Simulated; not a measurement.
```yaml
crystal:
  periodic: [false, false, false]
  atoms:
    - {symbol: Ta, position_ang: [0.117917, 0.006194, -1.367559]}
    - {symbol: C, position_ang: [-1.204632, -0.093767, 0.886599]}
    - {symbol: C, position_ang: [-0.457995, 1.114983, 0.839288]}
    - {symbol: C, position_ang: [0.934284, 0.781799, 0.770680]}
    - {symbol: C, position_ang: [1.042822, -0.643422, 0.766412]}
    - {symbol: C, position_ang: [-0.282657, -1.180048, 0.815282]}
    - {symbol: H, position_ang: [-2.298878, -0.177488, 0.891130]}
    - {symbol: H, position_ang: [-0.872541, 2.130315, 0.834475]}
    - {symbol: H, position_ang: [1.771242, 1.489818, 0.722900]}
    - {symbol: H, position_ang: [1.975983, -1.217179, 0.710683]}
    - {symbol: H, position_ang: [-0.542598, -2.245442, 0.797769]}
    - {symbol: O, position_ang: [1.701816, -0.015845, -2.086715]}
    - {symbol: Cl, position_ang: [-0.912480, 1.892111, -2.287017]}
    - {symbol: Cl, position_ang: [-0.972293, -1.842017, -2.293926]}
basis:
  gaussian: {orbitals: def2-TZVPD}
total_charge: -1
magnetization: {spin_polarized: true, initial_magnetization: 1}
hamiltonian: {xc: pbe0, dispersion: d4}
scf: {omitted_lower_state_checks: [starts]}
output: {orbitals: {seedname: orbitals}}
```

```sh
$ dft run in.yaml --threads 4 --pin off --events-out ev --progress --plain --max-ram 4787MiB
```

Task: Does this run fit into the memory that it is given?

Result: No. It has 405 basis functions, and the program plans for 6 GiB where 5 GiB are given.

The PBE0-D4/def2-TZVPD single point behind this (14 atoms in its input) lasted 9 s of wall time on 4 threads of Arm Neoverse V1. The host was shared, and the program was a development build.
